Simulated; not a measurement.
Reaction (cleavage of the Si–B bond): `CB(C)[SiH2]F` + `BO` → `BO[SiH2]F` + `CBC`

Calculated with an electronic-structure code (gas phase, PBE0-D4/def2-TZVP geometries, no zero-point term in ΔE). CCSD(T)/CBS adds triple-zeta CCSD(T) − MP2 to the extrapolated MP2 energy (def2 sets, frozen cores). This one scheme is used for every species. DFT in def2-TZVPP. One conformer a species, not always the lowest.

```
 level  ΔE (kcal/mol)
B2PLYP          -30.6
  BLYP          -28.0
```

(1) What does CCSD(T)/CBS give? (Estimate.)

Largest T1 diagnostic among the species: 0.014.

## Answers

(1) The program gave: -29.6 kcal/mol. The listed levels differ from it by -1.0, 1.6 kcal/mol.

At CCSD(T), def2-SVP lies +4.5 kcal/mol from the extrapolated value and def2-TZVPP +0.2 kcal/mol. From PBE to PBE0 (25 % exact exchange), in def2-TZVPP and without D4, ΔE moves by −2.4 kcal/mol. Leaving LDA and LC-ωPBE aside and taking each functional with its dispersion term where it has one, the values, not all of them listed here, spread over 8.7 kcal/mol, from BHLYP-D4 to revPBE-D4.

CCSD(T)/CBS has its own doubt, a few kJ/mol and more with outer-core shells, so smaller differences from it don't rank the levels.

Wall times of runs on species here (5 to 13 atoms): revPBE-D4/def2-TZVPP single point (4 runs), 0.55 to 2.7 s each; PBE0-D4/def2-TZVP vibrational analysis (4 runs), 13 s to 2.1 min each. They ran on 2 to 4 threads of Arm Neoverse V1 or Intel Xeon Platinum 8488C (where recorded). Some hosts were shared, and the program was a development build.
